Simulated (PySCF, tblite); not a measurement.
C₄H₁₅BN₂Si.
SMILES: `B[C@@H](CC)[Si@H](N)NC`

Jobs on this species (23 atoms, 72 electrons) with PySCF (density fitting) and tblite. Hardware of each: one thread of an Arm Neoverse N1, no GPU (shared host). The host was shared with other jobs, so the times are rough.

```csv
level and settings,work,basis functions,SCF cycles,wall time
GFN2-xTB,Hessian by finite differences,–,–,–
GFN2-xTB,L-BFGS relaxation,–,–,–
PBE0/pcSseg-1,"shieldings, charges and field gradients, density and orbital grids written",218,12,84 s
```

Question: Fill in the missing figures.

Answer: 

***

C₈H₉Al.
SMILES: `C=C1C=CC=CC=[C]1[AlH2]`

Jobs on this species (18 atoms, 70 electrons) with PySCF (density fitting) and tblite. Hardware of each: Arm Neoverse N1, one thread (shared host). Other jobs ran on the host; a repeat could differ by tens of per cent or more.

| level and settings | work | basis functions | SCF cycles | wall time |
| --- | --- | --- | --- | --- |
| GFN2-xTB | Hessian by finite differences | – | – | – |
| GFN2-xTB | L-BFGS relaxation | – | – | – |
| PBE0/pcSseg-1 | shieldings, ring-centre shieldings, charges and field gradients | 205 | 14 | 76 s |

Fill in the missing figures.
